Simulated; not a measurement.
B₂ClH₃Se, SMILES `ClBB[SeH]`. Total charge 0; spin multiplicity 1.

| atom | x (Å) | y (Å) | z (Å) |
| --- | --- | --- | --- |
| Cl1 | 1.1295 | 2.1989 | -0.8161 |
| B2 | 1.0494 | 0.4603 | -0.6463 |
| B3 | -0.3574 | -0.2511 | -0.1091 |
| Se4 | -0.6726 | -0.4950 | 1.7542 |
| H5 | 2.0360 | -0.1365 | -0.9634 |
| H6 | -1.1965 | -0.6337 | -0.8682 |
| H7 | -1.9884 | -1.1428 | 1.6489 |

Task: List the harmonic frequencies (cm⁻¹, unscaled) at PBE0-D4/def2-TZVP. (Estimate.)

Result: the program gave: 60, 160, 208, 439, 580, 685, 740, 788, 825, 888, 1001, 1149, 2428, 2620, 2636.

Task: Is this a minimum?

Result: Yes, all 15 modes are real.

Task: Give the ideal-gas thermochemistry at 298.15 K and 1 bar (rigid rotor, harmonic oscillator; point group C1, symmetry number 1).

Result: Zero-point energy 91.0 kJ/mol; H(298) − E = 108.5 kJ/mol; entropy 333.9 J/(mol·K), of which translation 170.4, rotation 114.7, vibration 48.8; G(298) − E = 9.0 kJ/mol. Modes under 100 cm⁻¹ are hindered rotations or soft bends, so the harmonic entropy is rough.

Wall-clock times of runs on this molecule (7 atoms): PBE0-D4/def2-TZVP relaxation, 27 s; PBE0-D4/def2-TZVP vibrational analysis, 1.7 min. They ran on 2 threads of Arm Neoverse V2. The hosts were shared, and the program was a development build.
